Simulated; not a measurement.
C₆H₁₂BNSi₂ (`BN([SiH2][SiH3])c1ccccc1`), one more setting.

```yaml
crystal:
  periodic: [false, false, false]
  atoms:
    - {symbol: B, position_ang: [-1.332704, -2.327582, -0.636364]}
    - {symbol: N, position_ang: [-0.971760, -1.122283, -0.014623]}
    - {symbol: Si, position_ang: [-1.457050, -0.757667, 1.647438]}
    - {symbol: Si, position_ang: [0.370908, 0.129528, 2.817439]}
    - {symbol: C, position_ang: [-0.163303, -0.151174, -0.666664]}
    - {symbol: C, position_ang: [-0.519688, 1.193427, -0.634627]}
    - {symbol: C, position_ang: [0.281516, 2.144697, -1.246497]}
    - {symbol: C, position_ang: [1.443342, 1.765058, -1.899181]}
    - {symbol: C, position_ang: [1.800744, 0.424698, -1.931835]}
    - {symbol: C, position_ang: [1.008701, -0.528230, -1.314327]}
    - {symbol: H, position_ang: [-1.988694, -3.117107, -0.022603]}
    - {symbol: H, position_ang: [-0.987899, -2.537540, -1.762364]}
    - {symbol: H, position_ang: [-2.587308, 0.213822, 1.670687]}
    - {symbol: H, position_ang: [-1.930744, -2.026130, 2.251738]}
    - {symbol: H, position_ang: [1.593731, -0.661869, 2.516157]}
    - {symbol: H, position_ang: [0.091453, 0.040728, 4.277629]}
    - {symbol: H, position_ang: [0.613834, 1.553333, 2.469806]}
    - {symbol: H, position_ang: [-1.439801, 1.492853, -0.144555]}
    - {symbol: H, position_ang: [-0.010915, 3.187941, -1.216761]}
    - {symbol: H, position_ang: [2.069291, 2.508902, -2.377443]}
    - {symbol: H, position_ang: [2.711452, 0.117505, -2.433104]}
    - {symbol: H, position_ang: [1.295295, -1.572909, -1.321344]}
basis:
  gaussian: {orbitals: pcseg-2}
magnetization: {spin_polarized: true, initial_magnetization: 0}
hamiltonian: {xc: {name: HF}}
correlation: {active_space: {window: {electrons: 2, orbitals: 1}}}
output: {forces: true}
```

```sh
$ dft run in.yaml --threads 4 --pin off --events-out ev --progress --plain --max-ram 66560MiB --backend cuda --devices 0, --max-vram 37GiB
```

Output, abridged:

```
Error: invalid value for `correlation.active_space`: it starts from restricted Hartree–Fock orbitals; set hamiltonian.xc: hf without magnetization.spin_polarized
```
